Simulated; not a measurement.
Species: Rn+. Configuration: [Xe] 4f14 5d10 6s1 6p6 (not the ground configuration).

Calculated with a radial shooting solver on a logarithmic mesh with Libxc functionals: scalar-relativistic Kohn-Sham, LDA (Slater exchange, Perdew-Wang correlation), spin-polarised, spherical densities, finite nucleus; open shells are filled with parallel spins first (spin-orbit coupling, left out, can overturn this in heavy ions); Fermi nuclear charge, rms radius 5.6915 fm.

Energy parts (hartree):
| part | energy |
|---|---|
| total | -23534.2019 |
| kinetic | 26958.6639 |
| electron-nucleus | -59002.0446 |
| Hartree | 8916.1029 |
| exchange-correlation | -406.9241 |

Orbitals (lengths in bohr, moments of r in powers of bohr; <r^-3> diverges for s and p1/2; r(max) is where P^2 peaks):
orbital	occ.	eigenvalue (hartree)	r(max)	<r^-3>	<r^2>
1s up	1	-3619.370	0.009136	-	0.0003157
1s down	1	-3619.368	0.009136	-	0.0003157
2s up	1	-659.5412	0.05346	-	0.004758
2s down	1	-659.5402	0.05346	-	0.004758
2p up	3	-559.8226	0.04491	35820	0.004121
2p down	3	-559.8216	0.04491	35820	0.004121
3s up	1	-162.0601	0.1509	-	0.03052
3s down	1	-162.0590	0.1509	-	0.03052
3p up	3	-133.8501	0.1520	8460	0.03199
3p down	3	-133.8490	0.1520	8460	0.03199
3d up	5	-106.7047	0.1239	994.8	0.02653
3d down	5	-106.7036	0.1239	994.8	0.02653
4s up	1	-38.91677	0.3376	-	0.1438
4s down	1	-38.91511	0.3376	-	0.1437
4p up	3	-29.67351	0.3578	2141	0.1657
4p down	3	-29.67167	0.3578	2141	0.1657
4d up	5	-19.49378	0.3623	225.6	0.1834
4d down	5	-19.49175	0.3623	225.6	0.1834
4f up	7	-8.39037	0.3203	48.02	0.1963
4f down	7	-8.38824	0.3203	48.02	0.1963
5s up	1	-7.82130	0.7191	-	0.6605
5s down	1	-7.81702	0.7191	-	0.6601
5p up	3	-5.11023	0.8001	449.8	0.8514
5p down	3	-5.10446	0.8000	450.3	0.8500
5d up	5	-2.11326	0.9351	34.80	1.320
5d down	5	-2.10209	0.9342	34.99	1.314
6s up	1	-1.18940	1.628	-	3.697
6s down	0	-1.16519	1.627	-	3.723
6p up	3	-0.62784	1.994	56.87	5.990
6p down	3	-0.60920	2.005	55.33	6.117

The highest occupied level is 6p down at -16.577 eV. The configuration is held as typed, so some empty levels lie below it. Summed over all electrons, <r^2> = 66.03 bohr^2, which gives a Langevin (diamagnetic) susceptibility term of -52.3 x 10^-6 cm^3/mol. The spin density at the nucleus is 593.9 e/bohr^3 (1s 1.7, 2s 0.5, 3s 0.1, 4s -0.2, 5s -1.0, 6s 592.9). The electron density at the nucleus is 4.076e+06 e/bohr^3 (large components only). Spin moment in Bohr magnetons: 1.

Timing: the run behind this took 0.36 s (wall time) on one thread (processor not recorded).
